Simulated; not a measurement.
Species: In I. Configuration: [Kr] 4d10 5s2 5p1.

Method: scalar-relativistic Kohn-Sham, BLYP, spin-polarised, spherical densities, finite nucleus; open shells are filled with parallel spins first (spin-orbit coupling, left out, can overturn this in heavy ions); Fermi nuclear charge, rms radius 4.6156 fm; computed with a radial shooting solver on a logarithmic mesh with Libxc functionals.

Energy parts (eV):
total: -160060.409
kinetic: 166830.736
electron-nucleus: -386993.430
Hartree: 64459.013
exchange-correlation: -4356.728

Orbitals (lengths in bohr, moments of r in powers of bohr; <r^-3> diverges for s and p1/2; r(max) is where P^2 peaks):
orbital  occ.  eigenvalue (eV)     <r^2>   r(max)  <r^-3>
1s up       1        -27757.06  0.001195  0.01922       -
1s down     1        -27757.05  0.001195  0.01922       -
2s up       1        -4155.954   0.01947   0.1086       -
2s down     1        -4155.952   0.01947   0.1086       -
2p up       3        -3730.667   0.01536  0.08691    4375
2p down     3        -3730.660   0.01536  0.08691    4375
3s up       1        -788.1896    0.1390   0.3155       -
3s down     1        -788.1808    0.1390   0.3155       -
3p up       3        -648.9275    0.1399   0.3088   800.7
3p down     3        -648.9175    0.1399   0.3088   800.7
3d up       5        -432.5727    0.1251   0.2581   110.0
3d down     5        -432.5640    0.1251   0.2581   110.0
4s up       1        -119.3666    0.8137   0.7693       -
4s down     1        -119.3482    0.8137   0.7694       -
4p up       3         -77.8389    0.9726   0.8154   140.5
4p down     3         -77.8189    0.9721   0.8154   140.6
4d up       5         -18.3870     1.696   0.9307   12.31
4d down     5         -18.3240     1.682   0.9305   12.36
5s up       1          -8.3167     7.845    2.157       -
5s down     1          -7.8984     7.820    2.143       -
5p up       1          -2.6259     16.31    2.858   6.337
5p down     0          -2.2076     17.40    2.858   6.148

The highest occupied level is 5p up at -2.626 eV. The density falls to 0.001 e/bohr^3 at r = 4.64 bohr. Summed over all electrons, <r^2> = 58.83 bohr^2, which gives a Langevin (diamagnetic) susceptibility term of -46.6 x 10^-6 cm^3/mol. The electron density at the nucleus is 1.796e+05 e/bohr^3 (large components only).

The run behind this took 0.32 s on one thread (processor not recorded).
